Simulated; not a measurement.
Calculation: frozen-core SC-NEVPT2@CASSCF(2e,2o)/cc-pVTZ // PBE0-D3(BJ)/def2-TZVP run with an electronic-structure code.

Input:
```yaml
crystal:
  periodic: [false, false, false]
  atoms:
    - { symbol: B, position_ang: [1.271921, 0.230983, 0.310076] }
    - { symbol: Si, position_ang: [-0.413023, -0.680951, 0.515202] }
    - { symbol: O, position_ang: [-1.756169, -0.048132, -0.187979] }
    - { symbol: H, position_ang: [2.236427, -0.240055, 0.826797] }
    - { symbol: H, position_ang: [1.257802, 1.237356, -0.335485] }
    - { symbol: H, position_ang: [-2.596955, -0.499199, -0.090463] }
basis:
  gaussian: { orbitals: cc-pVTZ }
correlation:
  method: sc_nevpt2
  active_space: { window: { electrons: 2, orbitals: 2 } }
magnetization:
  spin_polarized: false
  initial_magnetization: 2
```

Output:

```
Functional definition: HF
795 factors; integrals over basis functions are off by at most 1.0e-3 eV
mean field evaluation 1: about -10615.6283 eV, gradient 3.4e1 eV
mean field evaluation 2: about -10615.6372 eV, gradient 3.4e1 eV
mean field evaluation 4: about -10618.4817 eV, gradient 3.5e0 eV
mean field evaluation 8: about -10618.6288 eV, gradient 4.0e-1 eV
mean field evaluation 16: about -10618.6396 eV, gradient 2.0e-6 eV
mean field -10618.63957583 eV, -390.2278068393 hartree, gradient 2.0e-6 eV, S^2 2.000000; 0 other end points of the search recorded, 0 dependent functions left out
reference -10618.63957583 eV, -390.2278068393 hartree; 16, 14 occupied and 120, 122 virtual orbitals, 795 factors
state -10618.63957583 eV, -390.2278068393 hartree
state -10618.63957583 eV, -390.2278068393 hartree; corrected -10630.32737941 eV, -390.6573256985 hartree
Total energy: -10630.32737941 eV, -390.6573256985 hartree
```
